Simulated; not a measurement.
Species: Rb2+. Configuration: [Ar] 3d10 4s1 4p5 5s1 (not the ground configuration).

All-electron calculation, Dirac Kohn-Sham, BLYP, spin-unpolarised, spherical densities, finite nucleus; open shells fill j = l - 1/2 first; Fermi nuclear charge, rms radius 4.2036 fm. Program: a radial shooting solver on a logarithmic mesh with Libxc functionals.

Energy parts (hartree):
| part | energy |
|---|---|
| total | -2979.31603 |
| kinetic | 3064.32438 |
| electron-nucleus | -7159.02056 |
| Hartree | 1215.73751 |
| exchange-correlation | -100.35736 |

Orbitals (lengths in bohr, moments of r in powers of bohr):
1s1/2: occ. 2; eigenvalue (hartree) -553.4463; <1/r> 37.88
2s1/2: occ. 2; eigenvalue (hartree) -74.82485; <1/r> 8.503
2p1/2: occ. 2; eigenvalue (hartree) -67.97635; <1/r> 8.475
2p3/2: occ. 4; eigenvalue (hartree) -65.74067; <1/r> 8.162
3s1/2: occ. 2; eigenvalue (hartree) -11.97197; <1/r> 2.824
3p1/2: occ. 2; eigenvalue (hartree) -9.51839; <1/r> 2.713
3p3/2: occ. 4; eigenvalue (hartree) -9.18191; <1/r> 2.638
3d3/2: occ. 4; eigenvalue (hartree) -4.88490; <1/r> 2.407
3d5/2: occ. 6; eigenvalue (hartree) -4.82764; <1/r> 2.387
4s1/2: occ. 1; eigenvalue (hartree) -2.06824; <1/r> 0.9675
4p1/2: occ. 2; eigenvalue (hartree) -1.46015; <1/r> 0.8514
4p3/2: occ. 3; eigenvalue (hartree) -1.42038; <1/r> 0.8333
5s1/2: occ. 1; eigenvalue (hartree) -0.56729; <1/r> 0.3769

The highest occupied level is 5s1/2 at -15.437 eV. Summed over all electrons, <r^2> = 35.95 bohr^2, which gives a Langevin (diamagnetic) susceptibility term of -28.5 x 10^-6 cm^3/mol. The electron density at the nucleus is 5.492e+04 e/bohr^3. The density falls to 0.001 e/bohr^3 at r = 4.33 bohr.

Timing: the calculation behind this took 0.16 s on one thread of Intel Xeon Platinum 8259CL. The host was shared with other jobs.
